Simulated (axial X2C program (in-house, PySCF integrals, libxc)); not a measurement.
# FmCN⁺: a free-ion multiplet in an axial field

Computed with an in-house all-electron X2C program for linear molecules (integrals from PySCF): two-component X2C with atomic mean-field Coulomb and Gaunt terms, basis Fm dyall-v3z, C dyall-v3z, N dyall-v3z (cores contracted in-house). Orbitals come from Hartree–Fock averaged over the configuration Fm f12 s0; CI then distributes these electrons over the f, s shells of Fm.

Fm–C–N held linear, bonds 2.366 and 1.160 Å (the second held).

**Question.** Which level do Hund's rules give for f12, how many Ω levels does it split into, and what is its Landé factor?

**Answer.** S = 1, L = 5, J = 6 (3H6). It gives Ω = 0 to 6, 7 levels. gJ = 3/2 + [S(S+1) − L(L+1)]/[2J(J+1)] = 1.167, so g∥ = 2gJΩ.

The computed levels compare thus:

```tsv
Ω	energy (cm⁻¹)	g∥ computed	2gJΩ
0	0	0.00	0.00
1	27	2.33	2.33
2	133	4.68	4.67
3	376	7.03	7.00
4	800	9.36	9.33
5	1363	11.66	11.67
6	1890	13.96	14.00
```

The 7 lowest levels are just these Ω; they span 1890 cm⁻¹, the lowest has Ω = 0, and the next level lies at 4706 cm⁻¹. Departures of g∥ from 2gJΩ come from intermediate coupling and from mixing with the higher-lying level J − 1 of the term. The computed g∥ is the magnitude of 2⟨Lz + ge Sz⟩.

Dynamic correlation is missing, so gaps between terms are too wide and other configurations may lie lower; the lowest level listed is that of this model, not necessarily the ground state. At most 4 roots were kept for each Ω > 0 (twice that for Ω = 0) within 2.2 eV of the lowest, so higher up levels can be missing between those listed; levels with Ω > 0 are doubly degenerate and listed once, Ω = 0 levels singly. States that fill the shells left empty in the average are placed too high. The molecule was held linear; bending was not examined.

Time and hardware: the run behind this (3 atoms in its input) took 6.2 s of wall time on one thread of Intel Xeon Platinum 8259CL (Skylake/Cascade Lake). The host was shared with other jobs.
